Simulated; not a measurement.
Results of a calculation; reference values are marked as such.
All-electron atom: the americium anion Am0.25- in [Rn] 5f6.25 6d1 7s2 (fractional occupations, a model configuration).

Code: a radial shooting solver on a logarithmic mesh with Libxc functionals. Model: scalar-relativistic Kohn-Sham, LDA (Slater exchange, Perdew-Wang correlation), spin-unpolarised, spherical densities, point nucleus.

Energy parts (hartree):
part                       energy
total                 -30375.4372
kinetic                36291.4087
electron-nucleus      -77432.9370
Hartree                11251.6603
exchange-correlation    -485.5692

Orbitals (lengths in bohr, moments of r in powers of bohr; <r^-3> diverges for s and p1/2; r(max) is where P^2 peaks; r(90%) holds 90 % of the orbital's charge):
| orbital | occ. | eigenvalue (hartree) | r(90%) | r(max) | <r^4> | <r^-3> |
|---|---|---|---|---|---|---|
| 1s | 2 | -4614.639 | 0.0242 | 0.007647 | 1.642e-07 | - |
| 2s | 2 | -873.5978 | 0.0854 | 0.04591 | 0.00002215 | - |
| 2p | 6 | -716.8207 | 0.0840 | 0.03963 | 0.00002091 | 54530 |
| 3s | 2 | -222.8547 | 0.207 | 0.1303 | 0.0007805 | - |
| 3p | 6 | -179.7140 | 0.218 | 0.1339 | 0.0009563 | 13390 |
| 3d | 10 | -144.2766 | 0.206 | 0.1096 | 0.0007410 | 1444 |
| 4s | 2 | -57.84026 | 0.435 | 0.2895 | 0.01552 | - |
| 4p | 6 | -43.77676 | 0.475 | 0.3112 | 0.02197 | 3584 |
| 4d | 10 | -30.32188 | 0.503 | 0.3139 | 0.02730 | 354.3 |
| 4f | 14 | -16.28302 | 0.515 | 0.2706 | 0.02978 | 80.33 |
| 5s | 2 | -13.05778 | 0.882 | 0.5958 | 0.2669 | - |
| 5p | 6 | -8.62332 | 1.00 | 0.6641 | 0.4459 | 886.8 |
| 5d | 10 | -4.15124 | 1.20 | 0.7465 | 0.8912 | 72.34 |
| 6s | 2 | -1.90745 | 1.95 | 1.258 | 6.428 | - |
| 6p | 6 | -0.85746 | 2.50 | 1.515 | 17.11 | 138.6 |
| 5f | 6.25 | -0.13589 | 2.12 | 0.9509 | 11.60 | 7.593 |
| 7s | 2 | -0.11946 | 5.94 | 3.338 | 535.8 | - |
| 6d | 1 | -0.02587 | 5.83 | 2.354 | 572.3 | 3.394 |

The highest occupied level is 6d at -0.704 eV. The density falls to 0.001 e/bohr^3 at r = 5.34 bohr.

Time and hardware: the run behind this needed 0.17 s (wall time) on one thread (processor not recorded).
